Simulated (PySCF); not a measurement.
Spectra and structures to be paired. The calculation used PySCF, TDDFT CAM-B3LYP/def2-SVPD, vertical, gas phase, core orbitals frozen in the response. Geometries: GFN2-xTB; one conformer of each isolated species. Triplets are in the Tamm–Dancoff approximation.

A. `C(C#C[Si@@H](P)[SiH3])(C)=O`
B. `C[SiH2]N1CC(F)C1`
C. `CN1C[C@H](F)C[SiH2]1`
D. `C=C(C)[Si@@H](F)NC`
E. `C([C@@H]([SiH2]N=C)C)F`

Lowest singlet levels (six at most, fewer where fewer were computed) with oscillator strengths:

1. 4.00 eV (f 0.000); 4.73 eV (f 0.016); 5.30 eV (f 0.228); 6.07 eV (f 0.069); 6.25 eV (f 0.037); 6.33 eV (f 0.009); T1 3.46 eV
2. 6.06 eV (f 0.008); 6.21 eV (f 0.019); 6.69 eV (f 0.009); 7.20 eV (f 0.031); 7.45 eV (f 0.060); 7.51 eV (f 0.016); T1 5.80 eV
3. 5.91 eV (f 0.003); 6.52 eV (f 0.000); 6.83 eV (f 0.006); 7.00 eV (f 0.286); 7.12 eV (f 0.018); 7.50 eV (f 0.026); T1 4.29 eV
4. 4.01 eV (f 0.000); 6.51 eV (f 0.012); 7.12 eV (f 0.195); 7.22 eV (f 0.016); 7.49 eV (f 0.063); 7.85 eV (f 0.013); T1 3.40 eV
5. 5.64 eV (f 0.003); 6.08 eV (f 0.020); 6.80 eV (f 0.015); 7.16 eV (f 0.003); 7.29 eV (f 0.028); 7.66 eV (f 0.008); T1 5.44 eV

Task: Match each spectrum to its molecule.

Result: 1 = A, 2 = B, 3 = D, 4 = E, 5 = C.
- A: S1 at 4.00 eV, HOMO-1→LUMO (84%); Löwdin shares by element: HOMO phosphorus 52%, carbon 20% or more, silicon 10% or more (atoms not listed hold the other 18%); LUMO carbon 55% or more, oxygen 21% (atoms not listed hold the other 23%); HOMO -8.77 and LUMO -0.91 eV.
- B: S1 at 6.06 eV, HOMO→LUMO+1 (77%), HOMO→LUMO+2 (10%); Löwdin shares by element: HOMO nitrogen 55%, carbon 17% or more, silicon 8% (atoms not listed hold the other 21%); LUMO silicon 22%, carbon 18% or more, hydrogen 14% or more (atoms not listed hold the other 45%); HOMO -7.89 and LUMO 1.19 eV.
- C: S1 at 5.64 eV, HOMO→LUMO (94%); Löwdin shares by element: HOMO nitrogen 53%, carbon 17% or more, silicon 8% (atoms not listed hold the other 22%); LUMO silicon 25%, hydrogen 20% or more, carbon 19% or more (atoms not listed hold the other 37%); HOMO -7.82 and LUMO 1.10 eV.
- D: S1 at 5.91 eV, HOMO→LUMO (84%); Löwdin shares by element: HOMO nitrogen 56%, carbon 12% or more, silicon 9%, hydrogen 6% or more (atoms not listed hold the other 17%); LUMO carbon 55% or more, silicon 12%, hydrogen 6% or more (atoms not listed hold the other 28%); HOMO -8.40 and LUMO 0.73 eV.
- E: S1 at 4.01 eV, HOMO→LUMO (97%); Löwdin shares by element: HOMO nitrogen 57%, carbon 16% or more, silicon 9%, hydrogen 6% or more; LUMO carbon 40% or more, nitrogen 33%, hydrogen 15% or more; HOMO -8.42 and LUMO 0.27 eV.
B and D have S1 within 0.15 eV of each other; their strongest listed levels stand at 7.45 eV (f 0.060) and 7.00 eV (f 0.286).
A and E have S1 within 0.02 eV of each other; their strongest listed levels stand at 5.30 eV (f 0.228) and 7.12 eV (f 0.195).

Without π bonds the low states are Rydberg-like; a valence basis with one diffuse set may place them up to an eV too high.

Cost: 5 timed runs behind this (TDDFT CAM-B3LYP/def2-SVPD; inputs of 17 atoms) took 61 s to 2.3 min of wall time each (median 2.1 min), on one thread of various Arm Neoverse and Intel Xeon processors. The hosts were shared with other jobs, which can slow a run.
